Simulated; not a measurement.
Pu62+, configuration [Ar] 3d10 4s2 4p2.

All-electron calculation, non-relativistic Kohn-Sham, TPSS, spin-polarised, spherical densities, point nucleus; open shells are filled with parallel spins first (spin-orbit coupling, left out, can overturn this in heavy ions); meta-GGA in the generalised Kohn-Sham scheme; relativity is left out, which matters for an element this heavy. Program: a radial shooting solver on a logarithmic mesh with Libxc functionals.

Energy parts (Ry):
total: -47534.8344
kinetic: 47531.2437
electron-nucleus: -102223.8527
Hartree: 7760.7132
exchange-correlation: -602.9385

Orbitals (lengths in bohr, moments of r in powers of bohr; r(90%) holds 90 % of the orbital's charge):
orbital  occ.  eigenvalue (Ry)      <r>       <r^4>  r(90%)
1s up       1        -8000.747  0.01608   3.002e-07  0.0286
1s down     1        -8000.539  0.01608   3.002e-07  0.0286
2s up       1        -1616.890  0.06710  0.00004632   0.103
2s down     1        -1616.812  0.06710  0.00004631   0.103
2p up       3        -1575.012  0.05657  0.00002865  0.0911
2p down     3        -1574.849  0.05657  0.00002865  0.0911
3s up       1        -597.5765   0.1633    0.001341   0.237
3s down     1        -597.4147   0.1633    0.001337   0.237
3p up       3        -577.9430   0.1545    0.001149   0.229
3p down     3        -577.7355   0.1545    0.001146   0.228
3d up       5        -542.3393   0.1335   0.0007124   0.204
3d down     5        -542.1366   0.1335   0.0007110   0.204
4s up       1        -304.9984   0.3115     0.01621   0.437
4s down     1        -303.7100   0.3117     0.01626   0.438
4p up       2        -296.0365   0.3059     0.01553   0.434
4p down     0        -294.7858   0.3060     0.01557   0.434
4d up       0        -280.5193   0.2911     0.01345   0.421
4d down     0        -279.4236   0.2908     0.01345   0.421
5s up       0        -184.6817   0.5089      0.1110   0.702
5s down     0        -184.2834   0.5091      0.1113   0.703

The highest occupied level is 4p up at -4027.8 eV. Summed over all electrons, <r^2> = 0.8956 bohr^2, which gives a Langevin (diamagnetic) susceptibility term of -0.709 x 10^-6 cm^3/mol. For comparison, the ionisation energy in NIST's Atomic Spectra Database is 4496 eV (theoretical). In exact Kohn-Sham theory the highest level is minus the ionisation energy; the functional's error, spin-orbit coupling or QED terms that a run lacks, the filling of open shells and the uncertainty of a tabulated value can all part the two. The electron density at the nucleus is 6.015e+05 e/bohr^3. The density falls to 0.001 e/bohr^3 at r = 0.77 bohr. The spin density at the nucleus is 0.657 e/bohr^3 (1s -3.552, 2s 1.544, 3s 1.369, 4s 1.294).

The calculation behind this took 0.13 s of wall time on one thread (processor not recorded).
